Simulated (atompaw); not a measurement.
**Scattering properties, PAW (atompaw) potential for Mn (Z = 25)**

- Element: manganese
- Generator: atompaw 4.2.0.5
- Type: PAW
- Functional: PBEsol
- Relativity: scalar-relativistic
- Frozen core: [Ne]
- Valence charge: 15
- Reference configuration: 3s2 3p6 3d5 4s2 4p0
- Partial waves: 3s (bound): rc 1.00 bohr; 4s (bound): rc 1.30 bohr; 3p (bound): rc 1.40 bohr; 4p (bound, empty): rc 1.75 bohr; 3d (bound): rc 1.50 bohr; 3d channel at -0.37 Ry: rc 1.75 bohr
- Local potential: bessel scheme, radius 1.30 bohr
- Core correction: smooth core density matched at 1.20 bohr
- Augmentation charge: gaussian compensation charge, radius 1.45 bohr; PAW radius 1.75 bohr; waves and projectors: custom rrkj gramschmidtortho

The phase is arctan(r·u′/u) with u = r·R(r), unwrapped; energies in Ry, scanned from -8 to 5 Ry. A pole is an energy at which the radial function vanishes at the test radius. The pseudo phase is shifted by a multiple of π to meet the all-electron one at the reference energy, and phase errors are pseudo minus all-electron; the curves can meet again beyond the range given. Levels narrower than the energy grid can be missing from the lists of poles.

Question: For each channel, where are the poles, and over which energies does the pseudopotential scatter like the atom?

Answer:

```tsv
channel	radius (bohr)	reference energy (Ry)	poles, all-electron	poles, pseudo	unbroken range about the reference energy with phases within 0.05 rad	phase error 1 Ry above the reference energy (rad)
s	1.75	-0.38	-6.03	-6.03	the whole range	+0.000
p	1.75	-0.10	-3.60	-3.60	the whole range	+0.001
d	1.75	-0.50	0.31	0.31	below 3.6	+0.000
```

Phases in the d channel:

| E (Ry) | all-electron | pseudo |
| --- | --- | --- |
| -8.00 | 1.369 | 1.370 |
| -7.52 | 1.363 | 1.364 |
| -7.04 | 1.355 | 1.356 |
| -6.56 | 1.347 | 1.348 |
| -6.08 | 1.338 | 1.339 |
| -5.60 | 1.328 | 1.329 |
| -5.12 | 1.316 | 1.317 |
| -4.64 | 1.302 | 1.302 |
| -4.16 | 1.284 | 1.285 |
| -3.68 | 1.263 | 1.264 |
| -3.20 | 1.235 | 1.236 |
| -2.72 | 1.196 | 1.197 |
| -2.24 | 1.138 | 1.138 |
| -1.76 | 1.035 | 1.035 |
| -1.28 | 0.795 | 0.795 |
| -0.80 | -0.060 | -0.060 |
| -0.32 | -1.189 | -1.189 |
| 0.16 | -1.520 | -1.519 |
| 0.64 | -1.656 | -1.655 |
| 1.12 | -1.740 | -1.740 |
| 1.60 | -1.809 | -1.807 |
| 2.08 | -1.877 | -1.873 |
| 2.56 | -1.953 | -1.945 |
| 3.04 | -2.052 | -2.034 |
| 3.52 | -2.194 | -2.155 |
| 4.00 | -2.420 | -2.334 |
| 4.48 | -2.795 | -2.611 |
| 4.96 | -3.324 | -3.019 |

The atompaw run behind this needed 4.8 s of wall time on one thread (processor not recorded).
